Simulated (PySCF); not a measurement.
C3H8AlN, SMILES [CH](=C)[Al]([NH2])[CH3].

The structure is a stationary point at B3LYP-D3(BJ)/def2-SVP. The structure was generated by enumeration; whether it is a known compound was not checked. Other conformers were not sampled.

Two levels are set side by side: TDA-PBE/def2-SVPD (PySCF) and TDA-PBE0/def2-SVPD (PySCF). Vertical, same geometry. The lowest singlet is HOMO→LUMO 92 % with PBE and HOMO−1→LUMO 97 % with the other functional; states are paired by order. Differences are taken from unrounded values.

| quantity | TDA-PBE0 | TDA-PBE | TDA-PBE minus TDA-PBE0 |
|---|---|---|---|
| lowest singlet excitation (eV) | 5.43 | 4.51 | -0.92 |
| lowest triplet excitation (TDA) (eV) | 3.94 | 3.90 | -0.04 |
| first bright state (f over 0.05) (eV) | 5.57 | 5.80 | 0.23 |
| its oscillator strength | 0.06 | 0.05 | 0.00 |

A lower first singlet is the usual sign of a functional without exact exchange. Differences between two approximate levels are no errors against the true value.

Rough cost on one machine, each run with all the roots and properties that it gave: TDA-PBE0 against TDA-PBE about 2 times.
